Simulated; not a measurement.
Gas-phase electronic energies from the program, PBE0-D4/def2-TZVP geometries. CCSD(T)/CBS adds triple-zeta CCSD(T) − MP2 to the extrapolated MP2 energy (def2 sets, frozen cores). Functionals use def2-TZVPP. def2 core potentials past Kr. For I outer-core shells are correlated without core-valence functions, which leaves a few kJ/mol of doubt a bond. Scalar relativity is left out up to krypton. One conformer a species, not always the lowest.

Consider the cleavage of the Si–Zn bond: `[NH2][Zn][SiH2]F` + HI → `F[SiH2]I` + `[NH2][ZnH]`.

```csv
level,ΔE (kJ/mol)
BLYP-D4,-63.4
HF/def2-TZVPP,-77.9
```

**Question.** What does CCSD(T)/CBS give? (Best estimate.)

**Answer.** Computed: -73.1 kJ/mol. The listed levels differ from it by 9.7, -4.8 kJ/mol.

Largest T1 diagnostic among the species: 0.016.

From BLYP to BHLYP (50 % exact exchange), in def2-TZVPP and without D4, ΔE moves by −11.2 kJ/mol. Leaving LDA and LC-ωPBE aside and taking each functional with its dispersion term where it has one, the values, not all of them listed here, spread over 12.2 kJ/mol, from PBE-QIDH to PBE-D4. The D4 term adds −3.3 kJ/mol with B3LYP and −1.5 kJ/mol with PBE0; it sums over pairs of atoms, weighted by their polarisabilities, and B3LYP, whose exchange is more repulsive, gets the larger term.

CCSD(T)/CBS has its own doubt, a few kJ/mol and more with outer-core shells, so smaller differences from it don't rank the levels.

B3LYP here is the variant with VWN-RPA as its local correlation; programs differ in this.

Wall-clock times of runs on species here (2 to 8 atoms): BLYP-D4/def2-TZVPP single point (4 runs), 0.3 to 1.6 s each; PBE0-D4/def2-TZVP vibrational analysis (4 runs), 3.6 to 82 s each. They ran on 2 to 4 threads of Arm Neoverse V2 (where recorded). Some hosts were shared, so the times are rough. The program was a development build.
